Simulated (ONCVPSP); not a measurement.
## Nd: ONCV pseudisation with LDA (Perdew-Wang 92), scalar-relativistic reference atom.

```json
{
 "Element": "Nd",
 "Generator": "ONCVPSP 4.0.1",
 "Type": "optimised norm-conserving Vanderbilt (ONCV)",
 "Functional": "LDA (Perdew-Wang 92)",
 "Relativity": "scalar-relativistic",
 "Frozen core": "[Kr] 4d10",
 "Valence charge": "14",
 "Reference configuration": "4f4 5s2 5p6 6s2",
 "Partial waves": "5s+6s: rc 2.20 bohr, ncon 4, nbas 9, qcut 6.6 1/bohr, 2 projectors; 5p: rc 2.60 bohr, ncon 3, nbas 7, qcut 4.5 1/bohr, 3 projectors, debl 3.9 Ha; d scattering state at 0.15 Ha: rc 2.45 bohr, ncon 3, nbas 5, qcut 4.4 1/bohr, 2 projectors, debl 0.9 Ha; 4f: rc 1.10 bohr, ncon 4, nbas 8, qcut 12.9 1/bohr, 1 projector",
 "Local potential": "polynomial inside 1.00 bohr (lpopt 2, dvloc0 -1 Ha)",
 "Core correction": "Teter function, fcfact 3.75, rcfact 1.55"
}
```

All-electron outer shells of the reference configuration (LDA (PZ), scalar-relativistic, ld1.x):

```
shell  level (eV)  outermost node (bohr)  outermost maximum (bohr)
   5s      -40.57                   0.72                      1.32
   5p      -22.16                   0.77                      1.50
   6s       -3.64                   1.77                      3.74
   4f       -1.94                      –                      0.67
```

Problem. Does the generator finish with these settings?

Solution. No. ONCVPSP 4.0.1 stopped with "test_data: must have ncon+3 <= nbas <= ncon+5, l= 2": the input breaks a rule of the program on the basis size: nbas must lie between ncon + 3 and ncon + 5.

The ONCVPSP run behind this lasted 0.01 s of wall time on one thread (processor not recorded).
